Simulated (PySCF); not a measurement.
Compound: C5H5O2S2 (charge -1).
Structure used (GFN2-xTB), in Å, numbered top down from 1:
```xyz
14
C5H5O2S2 angstrom
C     -2.1522   -0.5114    0.5303
S     -1.1453   -0.7066   -1.0246
O     -1.5933    0.3812   -1.9287
C      0.4003   -0.1804   -0.3172
C      1.1309    0.9398   -0.7661
C      2.3088    1.1120   -0.1318
S      2.5988   -0.1269    1.0660
C      0.9970   -0.9559    0.6645
O      0.6344   -1.9692    1.2564
H     -2.1212    0.5282    0.8375
H     -3.1731   -0.8247    0.3331
H     -1.6842   -1.1518    1.2689
H      0.7519    1.5863   -1.5401
H      3.0464    1.8788   -0.2704
```

A PySCF run (density fitting, gas phase, GFN2-xTB geometry) gave HOMO 0.49 eV, LUMO 4.06 eV and E = -1152.273 Eh.

Question: Which of these levels was it?
A. LDA/MINI
B. PBE0/pcSseg-1
C. KT2/cc-pVDZ

Answer: C. It is KT2/cc-pVDZ. All candidates on this geometry:

```
                                                level and settings           kind  basis functions  SCF cycles      E (Eh)  HOMO (eV)  LUMO (eV)
KT2/cc-pVDZ, damping 0.3 at the start, DIIS from the seventh cycle            GGA              159          27  -1152.2725       0.49       4.06
                                                          LDA/MINI            LDA               58          18  -1128.1571      -0.34       3.32
                                    PBE0/pcSseg-1, start guess sap  global hybrid              192          20  -1139.6401      -0.83       4.62
```

The nearest other candidate, by the summed differences of HOMO and LUMO, is LDA/MINI: its HOMO differs by -0.83 eV and its LUMO by -0.74 eV. Cycle counts include a coarse-grid stage where the run had one. KT2 was designed for NMR shieldings or shifts; total energies of different functionals aren't comparable. The HOMO energy is positive at KT2/cc-pVDZ; such an orbital is held in place by the finite basis.

Wall time of the runs with 14 atoms in the input: LDA/MINI indirect spin-spin coupling, 5.9 s; PBE0/pcSseg-1 indirect spin-spin coupling, 28 s; KT2/cc-pVDZ NMR shielding, 46 s. They ran on one thread of Intel Xeon 6975P-C. Each time covers all that its run computed. The hosts were shared with other jobs, which can slow a run.
